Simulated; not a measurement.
The gradient vanishes at this geometry of Al(Me)(OSiH3).

```xyz
10

Al     0.1480    -0.0934     1.2810
C     -1.3790     1.0996     1.7061
H     -2.1199     0.5720     2.3252
H     -1.8581     1.4361     0.7747
H     -1.0353     1.9770     2.2742
O      0.4838    -0.3752    -0.3779
Si     1.2596    -1.0070    -1.6832
H      0.2919    -1.7820    -2.5217
H      2.3694    -1.9236    -1.2661
H      1.8392     0.0963    -2.5120
```
Charge 0, spin multiplicity 2.

Task: Is this stationary point a minimum or a saddle point for PBE/def2-TZVP, unrestricted? Give the evidence from the Hessian.

Result: First-order saddle, 43i cm⁻¹. Modes (cm⁻¹): 43i, 30, 57, 81, 178, 487 (the lowest ones). The lowest imaginary mode moves mainly H5, H3, H4. Stepping along it and relaxing lowers the energy by 0.11 kcal/mol: the bonds are kept (that point against this one: another conformation, H–C–Al–O torsions 56/61/178° against 1/119/122°), and the point group is then C1 (minimum). At the final point <S²> = 0.75.
